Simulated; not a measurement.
Reactions of C₂H₇GaO₃ (`C[O][Ga]([OH])[O]C`).

Isolated molecules relaxed with PBE0-D4/def2-TZVP; ΔE leaves out vibrations. CCSD(T)/CBS adds triple-zeta CCSD(T) − MP2 to the extrapolated MP2 energy (def2 sets, frozen cores). This one scheme is used for every species. DFT in def2-TZVPP. B3LYP here is the variant with VWN-RPA as its local correlation; programs differ in this. Elements past krypton have def2 core potentials. For Br, Ga, Ge, Hf outer-core shells are correlated without core-valence functions, which leaves a few kJ/mol of doubt a bond. Scalar relativity is left out up to krypton. One conformer a species, not always the lowest.

| reaction | CCSD(T)/CBS(def2) (kcal/mol) |
| --- | --- |
| `C[O][Ga]([OH])[O]C` + `NS` → `C[O][Ga]([OH])[SH]` + `CON` | 17.4 |
| `C[O][Ga]([OH])[O]C` + `C[NH][GeH2][Cl]` → `C[O][GaH][OH]` + `C[NH][GeH]([Cl])[O]C` | ? |
| `C[O][Ga]([OH])[O]C` + `C[O][AlH][SH]` → `C[O][Ga]([OH])[SH]` + `C[O][AlH][O]C` | -13.9 |
| `C[O][Ga]([OH])[O]C` + `O[SiH](Cl)[GeH3]` → `C[O][Ga]([OH])[OH]` + `CO[SiH](Cl)[GeH3]` | -0.5 |
| `C[O][Ga]([OH])[O]C` + `[Cl][Hf]([Cl])([Cl])[Br]` → `C[O][Ga]([OH])[Br]` + `C[O][Hf]([Cl])([Cl])[Cl]` | -17.6 |

(1) Fill in the missing values. (An estimate is asked.)

Largest T1 diagnostic: 0.015, for `C[O][GaH][OH]`.

Answers

(1) The calculation gave: `C[O][Ga]([OH])[O]C` + `C[NH][GeH2][Cl]` → `C[O][GaH][OH]` + `C[NH][GeH]([Cl])[O]C`: +1.5 kcal/mol.

Wall times of runs on species here: PBE0-D4/def2-TZVP vibrational analysis (8 runs), 9 s to 9.2 min each. They ran on 2 to 4 threads of various AMD EPYC, Arm Neoverse and Intel Xeon processors (where recorded), plus one NVIDIA H100 GPU for 2 of the runs. Some shared hosts and GPUs; development build.
